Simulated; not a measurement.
The numbers below are computed, except where a source is named.
Q: Fm52+, 48 electrons, occupied as [Kr] 4d10 4f2 (the NIST ground configuration). Code: a radial shooting solver on a logarithmic mesh with Libxc functionals. Model: scalar-relativistic Kohn-Sham, LB94 model potential, spin-polarised, spherical densities, finite nucleus; open shells are filled with parallel spins first (spin-orbit coupling, left out, can overturn this in heavy ions); Fermi nuclear charge, rms radius 5.89 fm (estimated from 0.836 A^(1/3) + 0.57 fm). Some entries of the table are withheld. Estimate them.

orbital  occ.  eigenvalue (eV)  <r^2> (bohr^2)
1s down     1        -145567.8       0.0002043
1s up       1        -145567.8       0.0002043
2s down     1        -30230.86        0.003016
2s up       1        -30230.72        0.003016
2p down     3        -24810.18        0.002834
2p up       3        -24810.06        0.002834
3s up       1        -9715.541         0.01915
3s down     1        -9715.185         0.01914
3p up       3        -8231.978         0.02115
3p down     3        -8231.267         0.02114
3d up       5        -7120.755         0.01767
3d down     5        -7120.352         0.01766
4s up       1        -4227.398         0.07976
4s down     1        -4221.930         0.07981
4p up       3        -3708.364         0.09190
4p down     3        -3703.325         0.09199
4d up       5        -3272.971         0.09355
4d down     5        -3267.996         0.09367
4f up       2              (1)         0.07839
4f down     0              (2)         0.07842
5s up       0        -2355.069          0.2438
5s down     0        -2352.852          0.2440
5p up       0              (3)          0.2786
5p down     0              (4)          0.2790

A: 
(1) 4f up eigenvalue (eV): -2885.412
(2) 4f down eigenvalue (eV): -2880.591
(3) 5p up eigenvalue (eV): -2128.953
(4) 5p down eigenvalue (eV): -2126.936

The run behind this needed 0.24 s (wall time) on one thread (processor not recorded).
